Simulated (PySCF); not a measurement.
Bonds: Mo1-N2 2.152 Å, Mo1-C5 1.994 Å, Mo1-C7 2.047 Å, Mo1-C9 2.048 Å, Mo1-C11 2.048 Å, Mo1-C13 2.047 Å, N2-C3 1.154 Å, C5-O6 1.149 Å, C7-O8 1.144 Å, C9-O10 1.144 Å, C11-O12 1.144 Å, C13-O14 1.144 Å. C3 carries H4.

Geometry: PBE0-D3(BJ)/def2-SVP; GIAO absolute shieldings from PySCF 2.14.0 with density-fitted response routines, gas phase, scalar relativity only through the core potential, averaged over equivalent atoms.

At PBE0/pcSseg-1 (def2-TZVP on Mo) (249 basis functions, 3.1 min wall time on 1 thread of an AMD EPYC, shared host):
```
         atoms  σ (ppm)
            N2     -1.5
            C5    -36.5
 C7/C9/C11/C13    -31.3
            C3     63.7
            H4    27.79
            O6    -86.9
O8/O10/O12/O14    -84.9
```

Estimate the result of repeating the calculation with wB97X-D/pcSseg-1 (def2-TZVP on Mo).

Answers


| atoms | σ at wB97X-D/pcSseg-1 (def2-TZVP on Mo) | change |
| --- | --- | --- |
| N2 | -2.7 | -1.2 |
| C5 | -39.2 | -2.7 |
| C7/C9/C11/C13 | -33.7 | -2.4 |
| C3 | 60.8 | -2.9 |
| H4 | 27.98 | +0.19 |
| O6 | -88.7 | -1.8 |
| O8/O10/O12/O14 | -87.0 | -2.1 |

The largest change is at C3 (carbon bonded to N, H). Cost: 249 basis functions, 2.9 min wall time on 1 thread of an AMD EPYC, shared host. The order of the carbon signals is the same at both levels.

Mo is described by an effective core potential, so it has no shielding of its own here; spin–orbit effects on the atoms bonded to it, which can be large, are absent, and the values of these neighbours are rough.
